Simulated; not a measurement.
Program: an electronic-structure code. Geometries: PBE0-D4/def2-TZVP. ΔE: electronic, gas phase. CBS: MP2 limit from def2 TZ/QZ plus the TZ coupled-cluster correction, frozen cores. DFT in def2-TZVPP. B3LYP here is the variant with VWN-RPA as its local correlation; programs differ in this. def2 core potentials past Kr. For Ga, Hf outer-core shells are correlated without core-valence functions, which leaves a few kJ/mol of doubt a bond. Scalar relativity is left out up to krypton. One conformer a species, not always the lowest.

Consider the substitution at a C–O bond: `CC(C)[O][Ga]([SH])[CH](C)C` + `[NH2][Hf]([Cl])([Cl])[Cl]` → `CC(C)[NH][Hf]([Cl])([Cl])[Cl]` + `C[CH](C)[Ga]([OH])[SH]`.

```
             level  ΔE (kJ/mol)  difference from CCSD(T)/CBS
            PBE-D4        -19.3                          5.2
           PBE0-D4        -20.1                          4.4
          B3LYP-D4        -14.6                          9.9
            B2PLYP        -18.5                          6.0
               PBE        -18.5                          6.0
              PBE0        -19.6                          4.9
     HF/def2-TZVPP         -7.6                         16.9
CCSD(T)/def2-TZVPP        -23.5                          1.0
    MP2/def2-QZVPP        -31.2                         -6.7
      HF/CBS(def2)         -7.5                         17.0
       CCSD(T)/CBS        -24.5                            0
```

Largest T1 diagnostic among the species: 0.014.

In def2-TZVPP, CCSD(T) changes the Hartree–Fock value by −15.8 kJ/mol (the triples alone add −2.0 kJ/mol) and MP2 changes it by −23.0 kJ/mol.

CCSD(T)/CBS has its own doubt, a few kJ/mol and more with outer-core shells, so smaller differences from it don't rank the levels.

Wall-clock times of runs on species here (7 to 24 atoms): B3LYP-D4/def2-TZVPP single point (4 runs), 6 to 13 s each on 2 to 5 threads, plus one NVIDIA H100 GPU for 3 of the runs; PBE0-D4/def2-TZVP vibrational analysis (2 runs), 2.1 to 3.8 min each on 4 to 5 threads, plus one NVIDIA H100 GPU for one of the runs. They ran on AMD EPYC 7R13 or Arm Neoverse V1 (where recorded). Some hosts and some GPUs were shared, and the program was a development build.
